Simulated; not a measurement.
Consider the formal exchange of groups at a C–Zn bond: `[F][Zn][CH2]S` + `CCF` → `FCCCS` + `[F][ZnH]`.

Calculated with an electronic-structure code (gas phase, PBE0-D4/def2-TZVP geometries, no zero-point term in ΔE). CCSD(T)/CBS adds triple-zeta CCSD(T) − MP2 to the extrapolated MP2 energy (def2 sets, frozen cores). Functionals use def2-TZVPP. B3LYP here is the variant with VWN-RPA as its local correlation; programs differ in this. Scalar relativity is left out up to krypton. Each species was taken in one conformer, which may not be the lowest.

Question: Is it downhill or uphill in electronic energy at CCSD(T)/CBS, and by how much? (An estimate is asked.)

Answer: the program gave: Uphill: ΔE = +0.16 eV.

Question: What do these levels give: BLYP-D4, B3LYP-D4, PBE-QIDH, revPBE, PBE0, B3LYP, r2SCAN0, HF/def2-SVP, MP2/def2-SVP, CCSD(T)/def2-TZVPP, SCS-MP2/def2-QZVPP, MP2/CBS(def2)? (Estimate.)

Answer: Computed: BLYP-D4 0.16, B3LYP-D4 0.14, PBE-QIDH 0.13, revPBE 0.26, PBE0 0.16, B3LYP 0.21, r2SCAN0 0.14, HF/def2-SVP 0.04, MP2/def2-SVP 0.01, CCSD(T)/def2-TZVPP 0.11, SCS-MP2/def2-QZVPP 0.16, MP2/CBS(def2) 0.20 eV.

Largest T1 diagnostic among the species: 0.018.

At CCSD(T), def2-SVP lies −0.17 eV from the extrapolated value and def2-TZVPP −0.05 eV. From BLYP to BHLYP (50 % exact exchange), in def2-TZVPP and without D4, ΔE moves by −0.12 eV.

Wall-clock times of runs on species here (3 to 12 atoms): BLYP-D4/def2-TZVPP single point (4 runs), 0.76 to 2.4 s each; CCSD(T)/def2-TZVPP single point (2 runs), 9.5 s to 1.7 min each. They ran on 2 to 4 threads of AMD EPYC 7R13 or Intel Xeon Platinum 8488C (where recorded). Some hosts were shared with other jobs. The program was a development build.
